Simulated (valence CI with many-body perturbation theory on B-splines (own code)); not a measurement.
## Energy levels of Mt³⁶⁺

Method: valence CI with perturbative core correlation (CI+MBPT): five valence electrons over a frozen Dirac-Fock core [Xe] 4f14, radial functions for each j: 7 s, 7 p, 8 d, 6 f, 4 g, 1 h, with the one-electron correlation potential Σ1, the two-electron term Σ2, the three-electron term Σ3, Breit, model QED; selected CI, second order for the rest (own B-spline code, finite nucleus).

The last digits are not significant, and no measured levels were compared; by estimate large intervals hold to a few tenths of a per cent, small ones and those within an open d or f shell to about a per cent. The list stops below the first excitations out of the core. Only levels of the ground parity were solved; by the run's estimate the other parity begins above the list, which can be wrong where configurations are misplaced.

Levels 1 to 36 of 36, with energies above the lowest level, (5d3/2^4 5d5/2) J=5/2. "Leading %" is the weight of the configuration and term that name the level; weights of strongly mixed levels are sums over their largest components and can fall short. In the jj column 3d3/2^4 stands for four electrons in 3d with j = 3/2. Lifetimes count E1, E2, E3, M1 and M2 decay at the calculated energies, and are blank where another channel may lead or the interval is too uncertain; long ones can be off by a factor of two.

```csv
No.,Configuration,Term,J,E (cm⁻¹),Leading %,Leading jj,Lifetime,Second component
1,5d5,2D,5/2,0,27,5d3/2^4 5d5/2 (98 %),,23 % 5d5 4P
2,5d5,6S,5/2,233090,31,5d3/2^3 5d5/2^2 (98 %),2.59 μs,22 % 5d5 4P
3,5d5,4G,7/2,261550,30,5d3/2^3 5d5/2^2 (99 %),5.61 μs,25 % 5d5 2F
4,5d5,4D,3/2,265460,38,5d3/2^3 5d5/2^2 (99 %),2.72 μs,26 % 5d5 4P
5,5d5,2H,11/2,268800,46,5d3/2^3 5d5/2^2 (99 %),,29 % 5d5 4G
6,5d5,2G,9/2,279770,36,5d3/2^3 5d5/2^2 (99 %),1.72 ms,23 % 5d5 4F
7,5d5,2D,5/2,288260,39,5d3/2^3 5d5/2^2 (98 %),125 μs,22 % 5d5 4D
8,5d5,2S,1/2,297970,35,5d3/2^3 5d5/2^2 (97 %),481 μs,34 % 5d5 4P
9,5d5,2F,7/2,298340,40,5d3/2^3 5d5/2^2 (99 %),155 μs,37 % 5d5 2G
10,5d5,2D,3/2,342400,65,5d3/2^3 5d5/2^2 (97 %),34.7 μs,17 % 5d5 4F
11,5d5,6S,5/2,491670,39,5d3/2^2 5d5/2^3 (97 %),1.34 μs,25 % 5d5 2D
12,5d5,4D,7/2,514340,52,5d3/2^2 5d5/2^3 (99 %),2.31 μs,42 % 5d5 4G
13,5d5,4G,11/2,519060,51,5d3/2^2 5d5/2^3 (99 %),3.45 μs,48 % 5d5 2I
14,5d5,4G,9/2,522130,65,5d3/2^2 5d5/2^3 (99 %),3.45 μs,34 % 5d5 2G
15,5d5,4D,1/2,530200,79,5d3/2^2 5d5/2^3 (99 %),1.85 μs,19 % 5d5 2S
16,5d5,2I,13/2,534770,100,5d3/2^2 5d5/2^3 (100 %),17.2 μs,
17,5d5,4P,3/2,536460,54,5d3/2^2 5d5/2^3 (99 %),1.42 μs,36 % 5d5 4F
18,5d5,2F,5/2,538140,42,5d3/2^2 5d5/2^3 (99 %),2.49 μs,33 % 5d5 4D
19,5d5,2H,9/2,554390,52,5d3/2^2 5d5/2^3 (100 %),2.22 μs,48 % 5d5 4F
20,5d5,2G,7/2,558620,61,5d3/2^2 5d5/2^3 (99 %),6.98 μs,36 % 5d5 2F
21,5d5,4F,5/2,561310,66,5d3/2^2 5d5/2^3 (99 %),2.05 μs,26 % 5d5 2D
22,5d5,2D,3/2,561730,82,5d3/2^2 5d5/2^3 (96 %),5.24 μs,17 % 5d5 4D
23,5d5,4P,1/2,576650,50,5d3/2^2 5d5/2^3 (94 %),2.92 μs,44 % 5d5 2P
24,5d5,2G,7/2,579900,49,5d3/2^2 5d5/2^3 (98 %),4.17 μs,31 % 5d5 2F
25,5d5,2G,9/2,600290,81,5d3/2^2 5d5/2^3 (99 %),7.67 μs,10 % 5d5 2H
26,5d5,2P,3/2,631740,74,5d3/2^2 5d5/2^3 (98 %),7.18 μs,23 % 5d5 2D
27,5d5,2D,5/2,644270,82,5d3/2^2 5d5/2^3 (98 %),4.55 μs,9 % 5d5 2F
28,5d5,4P,5/2,779200,33,5d3/2 5d5/2^4 (98 %),914 ns,25 % 5d5 2F
29,5d5,2F,7/2,802930,28,5d3/2 5d5/2^4 (99 %),1.32 μs,26 % 5d5 4F
30,5d5,4D,3/2,808100,32,5d3/2 5d5/2^4 (99 %),1.07 μs,27 % 5d5 2D
31,5d5,2H,11/2,810450,53,5d3/2 5d5/2^4 (99 %),1.71 μs,26 % 5d5 2I
32,5d5,2G,9/2,823710,48,5d3/2 5d5/2^4 (99 %),1.85 μs,20 % 5d5 4F
33,5d5,2D,5/2,833970,56,5d3/2 5d5/2^4 (98 %),1.70 μs,23 % 5d5 2F
34,5d5,2G,7/2,841460,48,5d3/2 5d5/2^4 (99 %),1.83 μs,37 % 5d5 2F
35,5d5,2P,1/2,853540,40,5d3/2 5d5/2^4 (96 %),1.81 μs,39 % 5d5 2S
36,5d5,2D,3/2,895220,73,5d3/2 5d5/2^4 (98 %),1.49 μs,15 % 5d5 2P
```

The ionisation energy to 5d4 3P_0 of the next ion comes out as 1235.8 eV (NIST: 1234 ± 5 eV (theoretical)). All 36 levels together are meant to be complete up to 988280 cm⁻¹.

Time and hardware: the run behind this took 4.6 min (wall time) on one thread of Arm Neoverse V2. The host was shared with other jobs.
